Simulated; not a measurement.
**Counterpoise correction, worked out**

The pair of CH2O (SMILES C=O, atoms 1–4) and SiH3F (SMILES [SiH3]F, atoms 5–9), both closed shells, in one local arrangement (a lower one may exist), relaxed at PBE0-D4/def2-TZVP:

C1  (-0.104, -0.256, -2.034)
O2  (0.216, 0.684, -1.364)
H3  (-0.097, -0.206, -3.141)
H4  (-0.421, -1.212, -1.580)
Si5  (0.097, 0.243, 1.623)
F6  (-0.384, -1.115, 0.910)
H7  (0.026, -0.014, 3.085)
H8  (-0.827, 1.341, 1.266)
H9  (1.494, 0.535, 1.236)
(Å)

Basis: def2-TZVPPD; cores frozen in the correlated methods.

CCSD(T) total energies in eV:

| system | geometry | basis functions | energy |
| --- | --- | --- | --- |
| pair | pair | all | -13741.64593 |
| CH2O | as in the pair | all (partner as ghosts) | -3111.36117 |
| SiH3F | as in the pair | all (partner as ghosts) | -10630.14201 |
| CH2O | as in the pair | its own | -3111.35135 |
| SiH3F | as in the pair | its own | -10630.12602 |
| CH2O | free (PBE0-D4 minimum) | its own | -3111.34811 |
| SiH3F | free (PBE0-D4 minimum) | its own | -10630.13474 |

Task: Work out the interaction energy with and without the counterpoise correction, the superposition error, and the binding energy from the relaxed fragments.

Result: Without correction: -13741.64593 − (-3111.35135) − (-10630.12602) = -0.16856 eV.
With correction (each fragment in the whole basis): -13741.64593 − (-3111.36117) − (-10630.14201) = -0.14275 eV = -3.29 kcal/mol.
The superposition error is the difference, 0.02581 eV, 15 % of the uncorrected value: each fragment borrows its partner's functions.
Deformation from the free shapes: -0.00324 eV for CH2O and 0.00872 eV for SiH3F (a small negative value is possible, since the free shapes are minima of another method).
Binding energy from relaxed fragments: -0.14275 + (-0.00324) + 0.00872 = -0.13727 eV = -3.17 kcal/mol (electronic, without zero-point energy; negative means bound). For comparison, the corrected interaction energy by CCSD(T) at an estimated basis limit (MP2 extrapolated from triple and quadruple zeta, plus CCSD(T) − MP2 in triple zeta) is -0.161 eV; triple zeta with the correction binds less.

The T1 diagnostic stays at or below 0.017.

For scale, one of the runs: CCSD(T)/def2-TZVPPD, 250 basis functions, launched by `dft run in.yaml --threads 4 --pin off --events-out ev --progress --plain --max-ram 9574MiB`. Hardware: 4 CPU threads of an Arm Neoverse V2, shared host. Wall time 110 s; peak host memory 5.3 GiB.
